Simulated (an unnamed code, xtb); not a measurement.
## Relative energy of two isomers of C4H5FSe

We compare X, `F[C@@H]1C=CC[Se]1`, a singlet, with Y, `F[C@@H]1CC=C[Se]1`, a singlet. Both are isolated molecules in the gas phase, relaxed with PBE0-D3(BJ)/def2-SVP; the shapes shown needn't be the lowest conformers.

X (Å):

```xyz
11

C    -1.0640    0.4834   -1.1694
C     0.2964   -0.0731   -0.8932
C     1.1146   -0.3022   -1.9215
C     0.6170   -0.0522   -3.3050
F    -1.1651    1.7545   -0.6578
Se   -1.2661    0.4418   -3.1179
H    -1.8790   -0.1072   -0.7209
H     0.5965   -0.2106    0.1498
H     2.1409   -0.6565   -1.7798
H     1.1911    0.7457   -3.8034
H     0.6794   -0.9550   -3.9325
```

Y (Å):

```json
{"atom": "C", "x (Å)": "-0.9703", "y (Å)": "0.5840", "z (Å)": "-1.4106"}
{"atom": "C", "x (Å)": "0.2524", "y (Å)": "-0.2665", "z (Å)": "-1.0949"}
{"atom": "C", "x (Å)": "1.1830", "y (Å)": "-0.2676", "z (Å)": "-2.2702"}
{"atom": "C", "x (Å)": "0.6386", "y (Å)": "0.0510", "z (Å)": "-3.4481"}
{"atom": "F", "x (Å)": "-0.7671", "y (Å)": "1.8744", "z (Å)": "-1.0077"}
{"atom": "Se", "x (Å)": "-1.1978", "y (Å)": "0.5167", "z (Å)": "-3.3622"}
{"atom": "H", "x (Å)": "-1.8908", "y (Å)": "0.2162", "z (Å)": "-0.9334"}
{"atom": "H", "x (Å)": "-0.0714", "y (Å)": "-1.3012", "z (Å)": "-0.8787"}
{"atom": "H", "x (Å)": "0.7141", "y (Å)": "0.1265", "z (Å)": "-0.1746"}
{"atom": "H", "x (Å)": "2.2313", "y (Å)": "-0.5588", "z (Å)": "-2.1661"}
{"atom": "H", "x (Å)": "1.1525", "y (Å)": "0.0585", "z (Å)": "-4.4109"}
```

Q: Estimate E(Y) − E(X) at the level CCSD(T)/def2-SVP + ΔMP2/def2-TZVPP.

A: Too close to call at this level: CCSD(T)/def2-SVP + ΔMP2/def2-TZVPP gives E(Y) − E(X) = +0.79 kJ/mol.

The same difference at several levels:

| level | geometry | E(Y) − E(X) (kJ/mol) | departure from the last row (kJ/mol) | job, with rough time for the two |
| --- | --- | --- | --- | --- |
| GFN2-xTB | GFN2-xTB | −7.31 | −8.11 | optimisation |
| HF/STO-3G | GFN2-xTB | −4.31 | −5.10 | single point, 1.3 s |
| r2SCAN-D4/def2-SVP | GFN2-xTB | −1.77 | −2.56 | single point, 8.7 s |
| PBE0-D3(BJ)/def2-SVP | PBE0-D3(BJ)/def2-SVP | −1.73 | −2.52 | optimisation, 1.8 min |
| HF/def2-SVP | PBE0-D3(BJ)/def2-SVP | +5.90 | +5.11 | part of the CCSD(T) run |
| MP2/def2-SVP | PBE0-D3(BJ)/def2-SVP | −2.28 | −3.07 | part of the CCSD(T) run |
| CCSD(T)/def2-SVP | PBE0-D3(BJ)/def2-SVP | −1.63 | −2.43 | single point |
| CCSD(T)/def2-SVP + ΔMP2/def2-TZVPP | PBE0-D3(BJ)/def2-SVP | +0.79 |  | single point, 79 s |

As drawn, both hold the same kinds of bond in the same numbers.

The largest departure from CCSD(T)/def2-SVP + ΔMP2/def2-TZVPP is that of GFN2-xTB, 8.11 kJ/mol. The last row adds to CCSD(T) the change of the MP2 difference between the two basis sets, here +2.43 kJ/mol.

With thermal terms from frequencies at re-optimised GFN2-xTB minima (ideal gas, soft modes damped towards free rotors, one conformer each, 298.15 K, 1 atm): the zero-point term adds +1.32 kJ/mol; ΔH is +1.84 and ΔG +2.57 kJ/mol.

The correlated steps freeze 14 core orbitals; the filled d shell of Se is correlated, in a basis made for valence electrons. Programs: unnamed code, xtb 6.7.1; the last row on 2 threads of Intel(R) Xeon(R) Processor @ 2.70GHz on a shared host.
